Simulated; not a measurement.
Reactions of `[OH][Ge]([F])([F])[F]`.

Calculated with an electronic-structure code (gas phase, PBE0-D4/def2-TZVP geometries, no zero-point term in ΔE). CCSD(T)/CBS is the MP2 limit (def2-TZVPP, def2-QZVPP) plus CCSD(T) − MP2 in def2-TZVPP, frozen cores. This one scheme is used for every species, atoms too. DFT in def2-TZVPP. No spin–orbit coupling; open shells (•) take unrestricted orbitals. Bonds to Br, Ge are less sure, by a few kJ/mol each and by 10 to 20 or more in all where they break to atoms, as the def2 sets lack core-valence functions. Scalar relativity is left out up to krypton. Each species was taken in one conformer, which may not be the lowest. Close contacts that the SMILES don't draw, and that count in the energies: Ge···O 2.15 Å in `CC(=O)[O][Ge]([F])([F])[F]`.

```tsv
reaction	HF/CBS(def2) (kJ/mol)	revPBE-D4 (kJ/mol)	PBE0-D4 (kJ/mol)	CCSD(T)/CBS(def2) (kJ/mol)
`[OH][Ge]([F])([F])[F]` + H₂ → `[F][GeH]([F])[F]` + H₂O	9	12	7	11
`[OH][Ge]([F])([F])[F]` + `[CH3]`• → `[O][Ge]([F])([F])[F]`• + CH₄	37	62	67	82
`[OH][Ge]([F])([F])[F]` + CH₄ → `[CH3][Ge]([F])([F])[F]` + H₂O	42	21	21	20
`[OH][Ge]([F])([F])[F]` + H• → `[O][Ge]([F])([F])[F]`• + H₂	43	74	89	94
`[OH][Ge]([F])([F])[F]` + HBr → `[F][Ge]([F])([F])[Br]` + H₂O	-22	-38	-37	-32
`[OH][Ge]([F])([F])[F]` + `CC(=O)O` → `CC(=O)[O][Ge]([F])([F])[F]` + H₂O	31	6	7	5
```

Largest T1 diagnostic: 0.015, for `CC(=O)O`.

Wall-clock times of runs on species here: PBE0-D4/def2-TZVP vibrational analysis (12 runs), 0.15 s to 2.4 min each. They ran on 2 to 4 threads of various AMD EPYC and Arm Neoverse processors (where recorded), plus one NVIDIA H100 GPU for one of the runs. Some shared hosts and GPUs; development build.
